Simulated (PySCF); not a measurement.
Al₂F₄H₂, neutral, multiplicity 1. Atoms are numbered in the order given.

```xyz
8

Al     0.0000     0.0000     1.2694
Al     0.0000     0.0000    -1.2694
H      1.1712     0.0000     0.0000
F      0.0000     1.4561     2.0517
F      0.0000    -1.4561     2.0517
H     -1.1712     0.0000     0.0000
F      0.0000     1.4561    -2.0517
F      0.0000    -1.4561    -2.0517
```
Charge 0, spin multiplicity 1.

The structure is a stationary point at B3LYP-D3(BJ)/def2-SVP. The isomer is the one that the SMILES or the coordinates give; other isomers of the formula were not compared.

Method: PBE/def2-TZVP (PySCF).

Atomic charges (e):

| atom | Mulliken | meta-Löwdin |
|---|---|---|
| Al1 | … | 1.15 |
| Al2 | … | 1.15 |
| H3 | … | -0.15 |
| F4 | … | -0.50 |
| F5 | … | -0.50 |
| H6 | … | -0.15 |
| F7 | … | -0.50 |
| F8 | … | -0.50 |

Problem. Complete the blanks. (The exact figures need the calculation; the answer reports its results.)

Solution. 
- Al1, Mulliken: 0.63
- Al2, Mulliken: 0.63
- H3, Mulliken: -0.05
- F4, Mulliken: -0.29
- F5, Mulliken: -0.29
- H6, Mulliken: -0.05
- F7, Mulliken: -0.29
- F8, Mulliken: -0.29
